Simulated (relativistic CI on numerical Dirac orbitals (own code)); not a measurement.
## Inner-shell lines of Pd40+

Calculated at this level of theory: Dirac-Coulomb-Breit CI, KLI orbitals optimised for each configuration, model QED (radiative potential, 1s self-energy scaled to tabulated hydrogen-like ionisation energies), unscaled Slater integrals (own radial code, finite nucleus).

Configuration list: 1s2 2s2 2p2, 1s 2s2 2p3, 1s 2s2 2p2 3p, 1s 2s 2p3 3p, 1s2 2s 2p3, 1s 2s 2p4. Levels of other configurations are missing.

The table holds the strongest lines. The upper levels have an inner-shell vacancy. Auger decay, open to those above the ionisation limit, is not computed, and radiative decays to configurations outside the model are missing too. Absolute energies can be off by a few tenths of a per cent, so close lines can change order. LS names give the leading component, which can be well under half, for lower levels too. Brackets number the levels in order of energy.

| λ (Å) | Upper | Lower | A (s⁻¹) | gA (s⁻¹) |
| --- | --- | --- | --- | --- |
| 0.581494 | 1s 2s 2p4 5P_3 [24] | 1s2 2s 2p3 3D°_2 [8] | 1.01e+15 | 7.06e+15 |
| 0.581473 | 1s 2s 2p4 3D_3 [33] | 1s2 2s 2p3 3P°_2 [14] | 1.36e+15 | 9.49e+15 |
| 0.581364 | 1s 2s2 2p3 3P°_2 [16] | 1s2 2s2 2p2 1D_2 [3] | 9.04e+14 | 4.52e+15 |
| 0.581028 | 1s 2s2 2p3 3D°_3 [19] | 1s2 2s2 2p2 3P_2 [5] | 1.53e+15 | 1.07e+16 |
| 0.580988 | 1s 2s2 2p3 3P°_2 [16] | 1s2 2s2 2p2 3P_1 [2] | 1.09e+15 | 5.44e+15 |
| 0.580604 | 1s 2s2 2p3 3S°_1 [20] | 1s2 2s2 2p2 3P_2 [5] | 1.50e+15 | 4.49e+15 |
| 0.580529 | 1s 2s2 2p3 3D°_1 [17] | 1s2 2s2 2p2 1D_2 [3] | 1.91e+15 | 5.73e+15 |
| 0.58048 | 1s 2s 2p4 1D_2 [39] | 1s2 2s 2p3 1P°_1 [15] | 1.08e+15 | 5.39e+15 |
| 0.580131 | 1s 2s2 2p3 1D°_2 [21] | 1s2 2s2 2p2 3P_2 [5] | 1.03e+15 | 5.17e+15 |
| 0.579374 | 1s 2s 2p4 3P_2 [28] | 1s2 2s 2p3 3D°_3 [9] | 1.39e+15 | 6.94e+15 |
| 0.577398 | 1s 2s 2p4 5P_3 [24] | 1s2 2s 2p3 5S°_2 [4] | 1.32e+15 | 9.25e+15 |
| 0.576752 | 1s 2s 2p4 3D_2 [35] | 1s2 2s 2p3 3P°_1 [13] | 1.26e+15 | 6.28e+15 |
| 0.576519 | 1s 2s2 2p3 5S°_2 [18] | 1s2 2s2 2p2 3P_1 [2] | 9.51e+14 | 4.76e+15 |
| 0.57643 | 1s 2s2 2p3 3D°_3 [19] | 1s2 2s2 2p2 1D_2 [3] | 9.79e+14 | 6.86e+15 |
| 0.576295 | 1s 2s 2p4 3D_1 [27] | 1s2 2s 2p3 3D°_1 [6] | 4.97e+15 | 1.49e+16 |
| 0.576283 | 1s 2s 2p4 3D_3 [33] | 1s2 2s 2p3 3D°_3 [9] | 2.65e+15 | 1.86e+16 |
| 0.57618 | 1s 2s 2p4 5P_2 [32] | 1s2 2s 2p3 3D°_2 [8] | 2.70e+15 | 1.35e+16 |
| 0.576068 | 1s 2s 2p4 1P_1 [37] | 1s2 2s 2p3 1D°_2 [12] | 4.27e+15 | 1.28e+16 |
| 0.576024 | 1s 2s 2p4 3P_2 [25] | 1s2 2s 2p3 5S°_2 [4] | 3.62e+15 | 1.81e+16 |
| 0.575923 | 1s 2s2 2p3 1P°_1 [30] | 1s2 2s2 2p2 1S_0 [7] | 1.84e+15 | 5.53e+15 |
| 0.575915 | 1s 2s2 2p3 3D°_1 [17] | 1s2 2s2 2p2 3P_0 [1] | 3.27e+15 | 9.81e+15 |
| 0.575873 | 1s 2s 2p4 3P_0 [36] | 1s2 2s 2p3 3D°_1 [11] | 6.05e+15 | 6.05e+15 |
| 0.575717 | 1s 2s 2p4 3P_1 [38] | 1s2 2s 2p3 3P°_1 [13] | 2.27e+15 | 6.81e+15 |
| 0.575643 | 1s 2s2 2p3 3S°_1 [20] | 1s2 2s2 2p2 3P_1 [2] | 4.20e+15 | 1.26e+16 |
| 0.575616 | 1s 2s2 2p3 3P°_2 [29] | 1s2 2s2 2p2 3P_2 [5] | 2.92e+15 | 1.46e+16 |
| 0.575587 | 1s 2s 2p4 3S_1 [26] | 1s2 2s 2p3 5S°_2 [4] | 2.38e+15 | 7.15e+15 |
| 0.575546 | 1s 2s2 2p3 1D°_2 [21] | 1s2 2s2 2p2 1D_2 [3] | 4.32e+15 | 2.16e+16 |
| 0.57542 | 1s 2s 2p4 1D_2 [39] | 1s2 2s 2p3 1D°_2 [12] | 1.70e+15 | 8.52e+15 |
| 0.575406 | 1s 2s 2p4 3S_1 [40] | 1s2 2s 2p3 3P°_2 [14] | 4.27e+15 | 1.28e+16 |
| 0.575314 | 1s 2s2 2p3 3P°_1 [23] | 1s2 2s2 2p2 1D_2 [3] | 2.32e+15 | 6.97e+15 |
| 0.575252 | 1s 2s 2p4 3D_2 [35] | 1s2 2s 2p3 3D°_3 [9] | 3.18e+15 | 1.59e+16 |
| 0.575156 | 1s 2s 2p4 3P_1 [34] | 1s2 2s 2p3 3D°_2 [8] | 3.31e+15 | 9.92e+15 |
| 0.574943 | 1s 2s2 2p3 1P°_1 [30] | 1s2 2s2 2p2 3P_2 [5] | 4.22e+15 | 1.27e+16 |
| 0.495105 | 1s 2s2 2p2 3p 3P°_2 [101] | 1s2 2s2 2p2 3P_2 [5] | 8.86e+14 | 4.43e+15 |
| 0.494873 | 1s 2s2 2p2 3p 3D°_3 [104] | 1s2 2s2 2p2 3P_2 [5] | 5.91e+14 | 4.13e+15 |

Timing: the run behind this took 0.29 s on one thread (processor not recorded).
